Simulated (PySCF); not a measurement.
Atomic charges by several schemes

Species: C3H9PSi.
Geometry (GFN2-xTB, Å), atoms numbered from 1 in this order:
```
atom  x, y, z in Å
C1     1.1518   -1.3689   -0.5175
Si2    0.1623    0.1715    0.0154
P3     1.2382    2.0930    0.4119
C4    -1.4667   -0.0781    0.9404
C5    -1.6397    0.3158   -0.5339
H6     1.8801   -1.6440    0.2398
H7     0.4919   -2.2151   -0.6748
H8     1.6900   -1.1834   -1.4428
H9     2.1812    1.5139    1.2464
H10    2.0741    1.9782   -0.6875
H11   -1.8070    0.6512    1.6610
H12   -1.7969   -1.0734    1.1991
H13   -2.0706   -0.4430   -1.1702
H14   -2.0894    1.2820   -0.7095
```

Density: PBE0/pcSseg-1 (PySCF); schemes: Mulliken, IAO, Hirshfeld and ESP-fitted. The structure is a single GFN2-xTB conformer in the gas phase; no vibrational or solvent corrections.

Problem. Atoms with like bonding are taken together and averaged. Which atoms carry the lowest charge in the Mulliken, IAO, Hirshfeld and ESP-fitted schemes?

Solution. All schemes agree: Mulliken C1 (-0.589); IAO C1 (-0.701); Hirshfeld C1 (-0.205); ESP-fitted C1 (-0.964).

Problem. At which atom do the 4 schemes differ most?

Solution. At C1: from -0.964 (ESP-fitted) to -0.205 e (Hirshfeld), 0.759 e apart.

Problem. For which atoms does the sign change between the 4 schemes (beyond +0.03 e in one, beyond −0.03 e in another)?

Solution. For none.

Problem. Give the atomic charges in each scheme.

Solution. In e; atoms taken as equivalent share a row and are averaged (×n: the atom named and its like, n in all):

```json
{"atom": "C1", "environment": "Si-methyl carbon", "Mulliken": "-0.589", "IAO": "-0.701", "Hirshfeld": "-0.205", "ESP-fitted": "-0.964"}
{"atom": "Si2", "environment": "four-coordinate silicon", "Mulliken": "+0.553", "IAO": "+0.740", "Hirshfeld": "+0.297", "ESP-fitted": "+0.488"}
{"atom": "P3", "environment": "three-coordinate phosphorus", "Mulliken": "-0.179", "IAO": "-0.080", "Hirshfeld": "-0.009", "ESP-fitted": "-0.348"}
{"atom": "C4/C5", "environment": "sp3 carbon bound to silicon", "Mulliken": "-0.453", "IAO": "-0.522", "Hirshfeld": "-0.175", "ESP-fitted": "-0.384"}
{"atom": "H6/H7/H8", "environment": "methyl hydrogen", "Mulliken": "+0.144", "IAO": "+0.161", "Hirshfeld": "+0.045", "ESP-fitted": "+0.260"}
{"atom": "H9/H10", "environment": "P–H hydrogen", "Mulliken": "+0.054", "IAO": "-0.005", "Hirshfeld": "-0.011", "ESP-fitted": "+0.124"}
{"atom": "H11/H14", "environment": "methylene hydrogen", "Mulliken": "+0.148", "IAO": "+0.155", "Hirshfeld": "+0.038", "ESP-fitted": "+0.142"}
{"atom": "H12/H13", "environment": "methylene hydrogen", "Mulliken": "+0.142", "IAO": "+0.152", "Hirshfeld": "+0.039", "ESP-fitted": "+0.140"}
```

Mean size of the charges over all atoms: ESP-fitted 0.297 e, IAO 0.262 e, Mulliken 0.239 e, Hirshfeld 0.084 e. Each set sums to the total charge, 0, to within 0.001 e. The IAO scheme projects the occupied orbitals on a minimal set of polarised atomic orbitals and counts the electrons in each atom's part of it. The Hirshfeld scheme divides the density at each point in proportion to the densities of the neutral, spherically averaged free atoms.

Some averages cover members that differ in this geometry: C4/C5, ESP-fitted -0.410 to -0.357; H6/H7/H8, ESP-fitted +0.242 to +0.292 e.

Problem. How many electrons does the ESP-fitted scheme count on C1?

Solution. Z − q = 6 − (-0.964) = 6.964.

Problem. How closely do the schemes follow one another over all atoms?

Solution. Correlation coefficient and root-mean-square difference: Mulliken with IAO 0.99, 0.073 e; IAO with Hirshfeld 0.99, 0.236 e; Mulliken with Hirshfeld 0.96, 0.185 e; Mulliken with ESP-fitted 0.95, 0.130 e; IAO with ESP-fitted 0.92, 0.149 e; Hirshfeld with ESP-fitted 0.86, 0.272 e.

Problem. Sum the charges by element, for elements with more than one atom.

Solution. 
```
element  atoms  Mulliken     IAO  Hirshfeld  ESP-fitted
      C      3    -1.495  -1.746     -0.555      -1.732
      H      9    +1.120  +1.086     +0.267      +1.592
```

These values come from a run that also computed NMR shieldings. Hardware: one thread of an x86-64 server, no GPU, shared host. Cost: 10 s of wall time.
